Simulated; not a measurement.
The numbers below are computed, except where a source is named.
Initial-state core-level shifts of the mendelevium ion Md3+ when its valence configuration changes from [Rn] 5f12. Level of theory: scalar-relativistic Kohn-Sham, r2SCAN, spin-unpolarised, spherical densities, finite nucleus; meta-GGA in the generalised Kohn-Sham scheme; Fermi nuclear charge, rms radius 5.89 fm (estimated from 0.836 A^(1/3) + 0.57 fm) (a radial shooting solver on a logarithmic mesh with Libxc functionals). Shifts are changes of the shell-averaged eigenvalues in eV (positive: less bound); the change of the density at the nucleus, which sets a Mossbauer isomer shift, is in e/bohr^3, on a base of 1.495e+07.

valence,4p,4d,5s,5d,density at nucleus
5f11 6d1,-6.879,-6.877,-6.739,-6.210,+208
5f11 7s1,-9.052,-9.051,-8.899,-8.402,+876
5f11 7p1,-10.711,-10.710,-10.562,-10.060,+244
5f11.5 7p0.5,-5.308,-5.307,-5.243,-5.006,+117
5f9 7s2 7p1,-30.241,-30.231,-29.516,-27.704,+2320
5f10 7s2,-18.583,-18.580,-18.193,-17.100,+1905
5f10 7s1 7p1,-20.246,-20.243,-19.857,-18.750,+1200
5f11 6d0.5 7p0.5,-8.808,-8.806,-8.664,-8.149,+223
5f10.5 7s0.5 7p1,-15.419,-15.417,-15.161,-14.370,+704

Time and hardware: 10 timed runs behind this needed 0.15 to 0.17 s of wall time each (median 0.16 s), on one thread (processor not recorded).
